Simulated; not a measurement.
These are the eigenvalues of the occupied orbitals of an atom or ion with whole-number occupations (hartree). Calculated with a radial shooting solver on a logarithmic mesh with Libxc functionals: Dirac Kohn-Sham, PBE, spin-unpolarised, spherical densities, finite nucleus; Fermi nuclear charge, rms radius of each element as measured or else 0.836 A^(1/3) + 0.57 fm.

1s1/2: -4288.673
2s1/2: -831.8406
2p1/2: -804.4704
2p3/2: -663.6873
3s1/2: -237.3922
3p1/2: -224.7766
3p3/2: -192.2040
3d3/2: -171.9651
3d5/2: -165.3341
4s1/2: -86.51932
4p1/2: -80.77594
4p3/2: -71.97940
4d3/2: -62.75036
4d5/2: -61.08795
4f5/2: -49.03288
4f7/2: -48.57757

Which element is it, and in what charge state? The configuration may be excited. Open shells, if any, are shared by 2j + 1.

Answer. Z = 92, uranium, charge +33: U33+ in [Kr] 4d10 4f13. The list shows which subshells hold electrons but not how many an open one holds; the 1s level, -4288.7 hartree, gives Z - s = 92.6 by -(Z - s)^2/2, which with screening and relativity narrows Z to a few neighbours, and the depths of the outer levels then fix element, charge and occupations together.

Timing: the run behind this needed 0.12 s of wall time on one thread (processor not recorded).
